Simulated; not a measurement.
`C=C=C[SiH2]C` + `O=C[SeH]` → `C[SiH2][Se]C=O` + `C=C=C`  (ligand exchange at the Si–C bond)

Gas-phase electronic energies from the program, PBE0-D4/def2-TZVP geometries. CCSD(T)/CBS adds triple-zeta CCSD(T) − MP2 to the extrapolated MP2 energy (def2 sets, frozen cores). This one scheme is used for every species. DFT in def2-TZVPP. B3LYP here is the variant with VWN-RPA as its local correlation; programs differ in this. For Se outer-core shells are correlated without core-valence functions, which leaves a few kJ/mol of doubt a bond. Scalar relativity is left out up to krypton. Each species was taken in one conformer, which may not be the lowest.

Task: Is it downhill or uphill in electronic energy at CCSD(T)/CBS, and by how much? (Estimate.)

Result: Computed: Downhill: ΔE = -50.6 kJ/mol.

Task: What do these levels give: PBE0-D4, B3LYP-D4, ωB97M-V, B2PLYP, PBE, PBE0, B3LYP, MP2/def2-TZVPP, SCS-MP2/def2-TZVPP, CCSD(T)/def2-TZVPP, SCS-MP2/def2-QZVPP, HF/CBS(def2)? (Best estimate.)

Result: Computed: PBE0-D4 -49.6, B3LYP-D4 -46.3, ωB97M-V -46.2, B2PLYP -46.7, PBE -50.3, PBE0 -49.9, B3LYP -46.5, MP2/def2-TZVPP -46.9, SCS-MP2/def2-TZVPP -44.8, CCSD(T)/def2-TZVPP -45.7, SCS-MP2/def2-QZVPP -47.3, HF/CBS(def2) -44.1 kJ/mol.

Largest T1 diagnostic among the species: 0.015.

Wall times of runs on species here (5 to 13 atoms): PBE0-D4/def2-TZVPP single point (4 runs), 0.7 to 4.2 s each on 2 to 4 threads; CCSD(T)/def2-QZVPP single point, 1.9 min on 4 threads. They ran on various AMD EPYC and Arm Neoverse processors. The hosts were shared with other jobs. The program was a development build.
